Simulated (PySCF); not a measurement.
Ranking problems on computed properties.

Each SMILES stands for a single optimised conformer of the isolated species (atoms past krypton carry core potentials, spin–orbit coupling is left out); the electronic structure was computed with PySCF and density fitting.

Dipoles, sizes and rotational constants follow the conformer. The torsions of the flexible species, by atom-mapped SMILES:
- `[CH3:1][O:2][GeH:3]1[CH2:4][CH2:5][CH2:6]1`: C1–O2–Ge3–C4 173°
- `[CH3:1][C:2](=[S:3])[S:4](=[O:5])(=[O:6])[OH:7]`: C1–C2–S4–O5 36°, H–O7–S4–C2 -97°
- `[CH3:1][CH2:2][PH:3][CH2:4][CH3:5]`: C1–C2–P3–C4 169°, C2–P3–C4–C5 -169°

Problem. Rank by static isotropic polarisability, highest first (CAM-B3LYP/def2-SVPD at PBE0-D3(BJ)/def2-SVP geometries).
A. `O=S(O)(C(C)=S)=O`
B. `C[S][GeH3]`
C. `[H][In]([H])([H])<-[P](F)(F)F`
D. `C[O][GeH]1[CH2]C[CH2]1`
E. `C[S][Mo](=[O])(=[O])[S]C`

Solution. E (115.6 au), D (81.1 au), A (76.0 au), C (69.8 au), B (67.4 au).

Problem. By how much do the two ends of that ranking differ?

Solution. By 48.2 au, between `C[S][Mo](=[O])(=[O])[S]C` and `[H][Ge]([H])([H])[S]C`.

Problem. Rank by vertical ionisation energy, lowest first (ΔSCF CAM-B3LYP/def2-SVPD at PBE0-D3(BJ)/def2-SVP geometries).
A. `C[O][GeH]1[CH2]C[CH2]1`
B. `C/C=C\C`
C. `C=[CH][Au]<-[C-]#[O+]`
D. `[C-]#[N+]c1ccccc1`
E. `[H][In]([H])([H])<-[P](F)(F)F`

Solution. B (9.16 eV), C (9.26 eV), A (9.36 eV), D (9.51 eV), E (10.55 eV).

Problem. Rank by HOMO energy, lowest first (CAM-B3LYP/def2-SVPD at PBE0-D3(BJ)/def2-SVP geometries).
A. `[C-]#[N+]c1ccccc1`
B. `[H][In]([H])([H])<-[P](F)(F)F`
C. `CCPCC`
D. `C=[CH][Au]<-[C-]#[O+]`
E. `C[S][Mo](=[O])(=[O])[S]C`
F. `C=P(C)(C)C`

Solution. B (-9.57 eV), A (-8.79 eV), E (-8.61 eV), D (-8.48 eV), C (-7.95 eV), F (-6.05 eV).

Problem. By how much do the two ends of that ranking differ?

Solution. By 3.52 eV, between `C=P(C)(C)C` and `[H][In]([H])([H])<-[P](F)(F)F`.

Problem. Rank by electronic spatial extent ⟨r²⟩ about the centre of nuclear charge, highest first (CAM-B3LYP/def2-SVPD at PBE0-D3(BJ)/def2-SVP geometries).
A. `C=P(C)(C)C`
B. `C[O][GeH]1[CH2]C[CH2]1`
C. `CC(=S)S(=O)(=O)O`
D. `CC#CC#CCC#N`
E. `[C-]#[N+]c1ccccc1`
F. `Clc1ccc(Br)cc1`
G. `CCPCC`
H. `C/C=C\C`

Solution. F (2267 bohr²), D (1820 bohr²), C (972 bohr²), B (924 bohr²), E (886 bohr²), G (846 bohr²), A (599 bohr²), H (356 bohr²).

Problem. By how much do the two ends of that ranking differ?

Solution. By 1911 bohr², between `Clc1ccc(Br)cc1` and `C/C=C\C`.

Problem. Rank by lowest singlet excitation, highest first (TDDFT CAM-B3LYP/def2-SVPD at PBE0-D3(BJ)/def2-SVP geometries).
A. `CC(=S)S(=O)(=O)O`
B. `C=P(C)(C)C`
C. `c1c([N+]#[C-])cccc1`
D. `[H][In]([H])([H])<-[P](F)(F)F`
E. `CCPCC`
F. `C=[CH][Au]<-[C-]#[O+]`
G. `[O]([GeH]1[CH2]C[CH2]1)C`

Solution. G (6.71 eV), E (6.20 eV), D (5.99 eV), C (5.27 eV), B (4.51 eV), F (4.41 eV), A (2.27 eV).

Problem. Rank by smallest rotational constant, lowest first (PBE0-D3(BJ)/def2-SVP).
A. `C/C=C\C`
B. `c1c(Cl)ccc(c1)Br`
C. `C=P(C)(C)C`
D. `[CH2]1C[CH2][GeH]1[O]C`
E. `[H][In]([H])([H])<-[P](F)(F)F`

Solution. B (0.410 GHz), E (0.787 GHz), D (1.455 GHz), C (3.267 GHz), A (4.079 GHz).

Problem. By how much do the two ends of that ranking differ?

Solution. By 3.669 GHz, between `C/C=C\C` and `Clc1ccc(Br)cc1`.

Wall-clock times with 8 to 16 atoms in the input: TDDFT CAM-B3LYP/def2-SVPD (12 runs), 13 s to 9.4 min each; PBE0-D3(BJ)/def2-SVP geometry optimisation (5 runs), 11 to 85 s each. They ran on one thread of Arm Neoverse V1 or Intel Xeon at 2.5 GHz (where recorded). The times give a sense of scale, and aren't a controlled comparison. Some hosts were shared with other jobs, which can slow a run.
